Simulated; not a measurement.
Program: an electronic-structure code.

The input (input.yaml):

```yaml
crystal:
  lattice:
    - [7.398, 0.0, 0.0]
    - [-3.699, 6.406856, 0.0]
    - [0.0, 0.0, 13.0]
  atoms:
    - { symbol: C, position: [0.02776545, 0.00059853, 0.05550322] }
    - { symbol: C, position: [0.25138167, 0.11254342, 0.0556371] }
    - { symbol: C, position: [0.02922707, 0.33449088, 0.055558] }
    - { symbol: C, position: [0.25006281, 0.44499355, 0.05557791] }
    - { symbol: C, position: [0.02831616, 0.66641496, 0.05563967] }
    - { symbol: C, position: [0.25083197, 0.77775477, 0.05547305] }
    - { symbol: C, position: [0.36256151, 0.00120778, 0.05547314] }
    - { symbol: C, position: [0.58338661, 0.11173715, 0.05526215] }
    - { symbol: C, position: [0.36169036, 0.33303475, 0.05565802] }
    - { symbol: C, position: [0.58420962, 0.44446024, 0.05558295] }
    - { symbol: C, position: [0.36113821, 0.66722227, 0.05526477] }
    - { symbol: C, position: [0.58476248, 0.77911498, 0.05526683] }
    - { symbol: C, position: [0.69512414, -0.00016571, 0.05526171] }
    - { symbol: C, position: [0.91764585, 0.11117015, 0.05533103] }
    - { symbol: C, position: [0.69454128, 0.33396136, 0.05558731] }
    - { symbol: C, position: [0.91811931, 0.44591864, 0.0556509] }
    - { symbol: C, position: [0.69595422, 0.66777539, 0.05535338] }
    - { symbol: C, position: [0.91664029, 0.77834838, 0.05551015] }
    - { symbol: C, position: [0.67097053, 0.89011146, 0.2925226] }
    - { symbol: F, position: [0.64853673, 1.05359017, 0.31096942] }
    - { symbol: F, position: [0.48475574, 0.72759679, 0.31099388] }
basis:
  ecutwfc: 420.0
kpoints:
  mp_grid: { grid: [2, 2, 1] }
hamiltonian:
  xc: pbe
  dispersion: d3bj
  pseudopotentials: { kind: paw, paw: { folder: soft_1 } }
scf:
  occupations: { method: fermi_dirac, width: 0.05 }
  lower_state_search: "off"
  max_iter: 5
neb:
  images: 7
  f_tol: 0.03
  initial_path: linear
  max_iterations: 8
  final_atoms:
    - { symbol: C, position: [0.02845747, -0.00016571, 0.05526171] }
    - { symbol: C, position: [0.25097918, 0.11117015, 0.05533103] }
    - { symbol: C, position: [0.02787461, 0.33396136, 0.05558731] }
    - { symbol: C, position: [0.25145264, 0.44591864, 0.0556509] }
    - { symbol: C, position: [0.02928755, 0.66777539, 0.05535338] }
    - { symbol: C, position: [0.24997362, 0.77834838, 0.05551015] }
    - { symbol: C, position: [0.36109878, 0.00059853, 0.05550322] }
    - { symbol: C, position: [0.584715, 0.11254342, 0.0556371] }
    - { symbol: C, position: [0.3625604, 0.33449088, 0.055558] }
    - { symbol: C, position: [0.58339614, 0.44499355, 0.05557791] }
    - { symbol: C, position: [0.36164949, 0.66641496, 0.05563967] }
    - { symbol: C, position: [0.5841653, 0.77775477, 0.05547305] }
    - { symbol: C, position: [0.69589484, 0.00120778, 0.05547314] }
    - { symbol: C, position: [0.91671994, 0.11173715, 0.05526215] }
    - { symbol: C, position: [0.69502369, 0.33303475, 0.05565802] }
    - { symbol: C, position: [0.91754295, 0.44446024, 0.05558295] }
    - { symbol: C, position: [0.69447154, 0.66722227, 0.05526477] }
    - { symbol: C, position: [0.91809581, 0.77911498, 0.05526683] }
    - { symbol: C, position: [1.00430386, 0.89011146, 0.2925226] }
    - { symbol: F, position: [0.98187006, 1.05359017, 0.31096942] }
    - { symbol: F, position: [0.81808907, 0.72759679, 0.31099388] }
  order_check: true
```

Launched with:

```bash
$ dft run input.yaml --threads 1 --pin off --max-ram 3072MiB --backend cpu --events-out ev --progress --plain --runs-dir out
```

Task: Does this input run?

Result: No converged result was reached.

```
[...]
Error: did not converge after 5 iterations: dr2 = 2.13e-2 (threshold 1.00e-7), under the density mixer `msr1`, which `scf.mixing.algorithm: auto` chose by the deck's other keys (type `scf.mixing.algorithm: msr1` to keep it); raise `scf.max_iter`, which need not help a stalled SCF, or adjust the mixing (`scf.mixing`) or, under a smearing, its width (`scf.occupations.width`, in either direction: another width is another result); this run sums exchange and correlation on more points than the dense …
```

Run time: a run of the PBE-D3(BJ) path search behind this (21 atoms in its input) lasted 6.4 s of wall time on one thread of Arm Neoverse V2, with a peak memory of 0.65 GiB. The host was shared, and the program was a development build.
